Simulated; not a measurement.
The numbers below are computed, except where a source is named.
All-electron atom: Al in [Ne] 3s2 3p1.

Level of theory: scalar-relativistic Kohn-Sham, LDA (Slater exchange, VWN5 correlation), spin-polarised, spherical densities, finite nucleus; open shells are filled with parallel spins first; Fermi nuclear charge, rms radius 3.061 fm (a radial shooting solver on a logarithmic mesh with Libxc functionals).

Energy parts (eV):
part                      energy
total                  -6579.056
kinetic                 6583.812
electron-nucleus      -15759.003
Hartree                 3072.034
exchange-correlation    -475.899

Orbitals (lengths in bohr, moments of r in powers of bohr; <r^-3> diverges for s and p1/2):
orbital  occ.  eigenvalue (eV)      <r^4>    <r^2>   <1/r>  <r^-3>
1s up       1        -1504.245  0.0009958  0.01960   12.59       -
1s down     1        -1504.191  0.0009957  0.01960   12.59       -
2s up       1        -107.4710     0.4262   0.4753   2.330       -
2s down     1        -107.4037     0.4250   0.4749   2.330       -
2p up       3         -69.6952     0.5011   0.4660   2.208   35.78
2p down     3         -69.6089     0.4979   0.4652   2.208   35.79
3s up       1          -8.0851      97.80    7.495  0.5344       -
3s down     1          -7.4234      101.0    7.557  0.5350       -
3p up       1          -3.0194      365.6    13.81  0.3953   1.423
3p down     0          -2.4098      451.6    14.99  0.3856   1.360
4s up       0          -0.3549      17910    97.75  0.1476       -
4s down     0          -0.2421      29480    121.7  0.1324       -

The highest occupied level is 3p up at -3.019 eV. The density falls to 0.001 e/bohr^3 at r = 4.55 bohr. The spin density at the nucleus is -0.05643 e/bohr^3 (1s -0.02829, 2s -0.00038, 3s -0.02776).

Timing: the calculation behind this took 0.13 s (wall time) on one thread (processor not recorded).
